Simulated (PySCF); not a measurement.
## How methods differ on the excitation energy of Am²⁺

Am²⁺ [Rn] 5f7 (8S) → Am²⁺ [Rn] 5f6 6d1 (high-spin determinant), as a difference of total energies. All numbers are calculated (PySCF 2.14, the spin-free X2C one-electron Hamiltonian (Gaussian nucleus), in cc-pVDZ-X2C (9s8p6d4f1g, 100 functions)). Correlated levels: valence: [Xe] 4f14 5d10 frozen. The calculations carry no spin-orbit coupling.

| method | excitation energy (eV) |
| --- | --- |
| UHF | 2.765 |
| MP2 (valence) | 4.166 |
| SCS-MP2 (valence) | 3.581 |
| CCSD (valence) | 3.803 |
| CCSD(T) (valence) | 3.849 |

Q: How much does correlation contribute at CCSD(T) (valence)?

A: 3.849 − (2.765) = 1.084 eV, measured against UHF.

A first-order spin-orbit estimate (lowest level to lowest level, LS coupling) adds -1.079 eV.

One determinant can mix LS terms or lose the atom's symmetry, so its energy needn't be that of a pure term.
